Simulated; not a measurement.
Program: an electronic-structure code. Geometries: PBE0-D4/def2-TZVP. ΔE: electronic, gas phase. CCSD(T)/CBS adds triple-zeta CCSD(T) − MP2 to the extrapolated MP2 energy (def2 sets, frozen cores). Functionals use def2-TZVPP. HSE06 is defined as in plane-wave codes. For Ga outer-core shells are correlated without core-valence functions, which leaves a few kJ/mol of doubt a bond. Scalar relativity is left out up to krypton. One conformer a species, not always the lowest.

Consider the redistribution: `[CH3][Ga]([NH2])[SH]` + `OC[SiH2]F` → `[CH3][Ga]([F])[SH]` + `N[SiH2]CO`.

(1) Is it downhill or uphill in electronic energy at CCSD(T)/CBS, and by how much? (Estimate.)

(2) What do these levels give: PBE-D4, PBE0-D4, PBE0, HSE06, LC-ωPBE, MP2/def2-QZVPP? (Best estimate.)

Largest T1 diagnostic among the species: 0.013.

Results:

(1) The calculation gave: Uphill: ΔE = +7.7 kcal/mol.

(2) The calculation gave: PBE-D4 4.1, PBE0-D4 5.0, PBE0 5.0, HSE06 4.9, LC-ωPBE 5.5, MP2/def2-QZVPP 7.6 kcal/mol.

Leaving LDA and LC-ωPBE aside and taking each functional with its dispersion term where it has one, the values, not all of them listed here, spread over 2.9 kcal/mol, from revPBE-D4 to BHLYP-D4. From PBE to PBE0 (25 % exact exchange), in def2-TZVPP and without D4, ΔE moves by +0.9 kcal/mol.

Wall times of runs on species here (8 to 11 atoms): revPBE-D4/def2-TZVPP single point (4 runs), 1.7 to 3 s each on 2 to 4 threads; PBE0-D4/def2-TZVP vibrational analysis (4 runs), 50 s to 3.1 min each on 2 to 4 threads, plus one NVIDIA H100 GPU for one of the runs. They ran on AMD EPYC 7R13 or Arm Neoverse V1 (where recorded). Some hosts and some GPUs were shared with other jobs. The program was a development build.
